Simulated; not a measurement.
The numbers below are computed, except where a source is named.
Excited configurations of Am: one electron is placed in a higher orbital outside [Rn] 5f7 7s1. The ground configuration is [Rn] 5f7 7s2. Code: a radial shooting solver on a logarithmic mesh with Libxc functionals. Model: scalar-relativistic Kohn-Sham, r2SCAN, spin-polarised, spherical densities, finite nucleus; open shells are filled with parallel spins first (spin-orbit coupling, left out, can overturn this in heavy ions); meta-GGA in the generalised Kohn-Sham scheme; Fermi nuclear charge, rms radius 5.9048 fm. Excitation = E - E(ground); binding = E(ion) - E, where the ion is the core of charge +1; n* = 1/sqrt(2 binding) in atomic units, and the quantum defect is n - n*.

| outer orbital | excitation (eV) | binding (eV) | n* | eigenvalue (eV) |
|---|---|---|---|---|
| 6d | 1.440 | 4.030 | 1.837 | -1.275 |
| 7p | 1.879 | 3.590 | 1.947 | -1.960 |
| 7d | 4.083 | 1.387 | 3.132 | -0.693 |

The Delta-SCF ionisation energy is 5.469 eV (NIST Atomic Spectra Database: 5.974 eV, measured). Self-interaction in the functional shifts the binding energies and quantum defects, so they are the method's values and not measured ones. Open shells are spherical and high-spin; term and fine-structure splittings are not resolved. Spin-orbit splitting is averaged out at the scalar-relativistic level.

Timing: 5 timed runs behind this needed 0.33 to 1.9 s of wall time each (median 0.38 s), on one thread (processor not recorded).
